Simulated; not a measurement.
Basis sets compared for In(SeMe2)Cl3 (C2H6Cl3InSe). Total charge 0; singlet. Geometry B3LYP-D4/def2-SVP. The program on 2 threads of AMD EPYC 7R13 on a shared host and a share (18 GiB) of an NVIDIA H100 80GB HBM3; times are rough, and most runs start from earlier orbitals.

```xyz
13

In    0.172   -2.130   -0.058
Se    1.077    0.475   -0.313
C     0.430    1.091    1.436
C    -0.450    1.039   -1.413
H    -0.570    0.673    1.610
H     0.424    2.188    1.446
H     1.138    0.705    2.182
H    -1.375    0.681   -0.942
H    -0.437    2.132   -1.510
H    -0.316    0.560   -2.392
Cl    1.657   -3.051    1.532
Cl    0.255   -2.797   -2.329
Cl   -2.007   -1.566    0.751
```

In the def2 sets In takes a core potential; there is no spin–orbit coupling.

Binding counts from free atoms (In doublet, Se triplet, C triplet, H doublet, Cl doublet) in the same basis, without a counterpoise term.

| level | functions | energy (Eh) | HOMO (eV) | LUMO (eV) | binding per atom (eV) | wall time |
| --- | --- | --- | --- | --- | --- | --- |
| PBE-D4/def2-SVP | 170 | -4050.4772 | -6.89 | -2.75 | 3.45 | 3.4 s |
| PBE-D4/def2-TZVP | 307 | -4051.3482 | -7.05 | -2.95 | 3.44 | 7 s |
| BLYP-D4/def2-TZVP (with forces) | 307 | -4052.3312 | -6.88 | -2.88 | 3.33 | 5.5 s |
| PBE0-D4/def2-SVP | 170 | -4050.6879 | -8.18 | -1.94 | 3.41 | 6.5 s |
| PBE0-D4/def2-TZVP | 307 | -4051.5498 | -8.26 | -2.10 | 3.39 | 10 s |

(1) Estimate the rows for PBE-D4/def2-TZVPD, BLYP-D4/def2-TZVPD, PBE0-D4/def2-TZVPD.

Answers

(1) 
```json
{"level": "PBE-D4/def2-TZVPD", "functions": "379", "energy (Eh)": "-4051.3507", "HOMO (eV)": "-7.08", "LUMO (eV)": "-3.04", "binding per atom (eV)": "3.43", "wall time": "5 s"}
{"level": "BLYP-D4/def2-TZVPD", "functions": "379", "energy (Eh)": "-4052.3339", "HOMO (eV)": "-6.92", "LUMO (eV)": "-2.98", "binding per atom (eV)": "3.33", "wall time": "9.5 s"}
{"level": "PBE0-D4/def2-TZVPD", "functions": "379", "energy (Eh)": "-4051.5519", "HOMO (eV)": "-8.27", "LUMO (eV)": "-2.19", "binding per atom (eV)": "3.39", "wall time": "9.5 s"}
```
